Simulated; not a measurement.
Values are calculated unless marked as measured or tabulated.
The mean radii <r> (bohr) of the occupied orbitals of an atom or ion are listed with their occupations. Level of theory: scalar-relativistic Kohn-Sham, PBEsol, spin-unpolarised, spherical densities, point nucleus (a radial shooting solver on a logarithmic mesh with Libxc functionals).

| orbital | occ. | <r> |
|---|---|---|
| 1s | 2 | 0.01044 |
| 2s | 2 | 0.04388 |
| 2p | 6 | 0.04359 |
| 3s | 2 | 0.1143 |
| 3p | 6 | 0.1232 |
| 3d | 10 | 0.1133 |
| 4s | 2 | 0.2442 |
| 4p | 6 | 0.2721 |
| 4d | 10 | 0.2809 |
| 4f | 14 | 0.2680 |
| 5s | 2 | 0.4859 |
| 5p | 6 | 0.5601 |
| 5d | 10 | 0.6369 |
| 6s | 2 | 1.022 |
| 6p | 6 | 1.301 |
| 5f | 14 | 0.8028 |
| 6d | 8 | 2.202 |

Name the element and its charge.

Answer. Z = 108, hassium, charge 0: Hs in [Rn] 5f14 6d8. The 1s radius gives Z: for a bare nucleus <r> = (2 gamma + 1)/(2Z) with gamma = sqrt(1 - (Z/c)^2), 0.01033 bohr for Z = 108, and screening makes it slightly larger (0.01044 here). The occupations add up to 108, and the charge is Z minus that.

Cost: the calculation behind this took 0.25 s (wall time) on one thread (processor not recorded).
